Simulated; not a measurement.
Cm2+, 94 electrons, occupied as [Rn] 5f8. All-electron calculation, scalar-relativistic Kohn-Sham, BLYP, spin-polarised, spherical densities, point nucleus; open shells are filled with parallel spins first (spin-orbit coupling, left out, can overturn this in heavy ions). Program: a radial shooting solver on a logarithmic mesh with Libxc functionals.

Unscreened Slater integrals over Kohn-Sham orbitals (hartree). They are taken over the spin-up orbitals.

| integral | value |
|---|---|
| F0(5f,5f) | 0.72968 |
| F2(5f,5f) | 0.35660 |
| F4(5f,5f) | 0.23080 |
| F6(5f,5f) | 0.16871 |
| F0(5f,6p) | 0.59405 |
| F2(5f,6p) | 0.26533 |
| G2(5f,6p) | 0.18211 |
| G4(5f,6p) | 0.13267 |
| F0(5f,6s) | 0.68752 |
| G3(5f,6s) | 0.22041 |
| F0(6p,6p) | 0.53212 |
| F2(6p,6p) | 0.29029 |
| F0(6p,6s) | 0.58489 |
| G1(6p,6s) | 0.35854 |
| F0(6s,6s) | 0.66541 |

Derived for the open shells (J is the average intra-shell exchange parameter used in DFT+U). 5f: F4/F2 = 0.647, F6/F2 = 0.473, J = (286 F2 + 195 F4 + 250 F6)/6435 = 0.02940 hartree.

The run behind this took 0.5 s of wall time on one thread (processor not recorded).
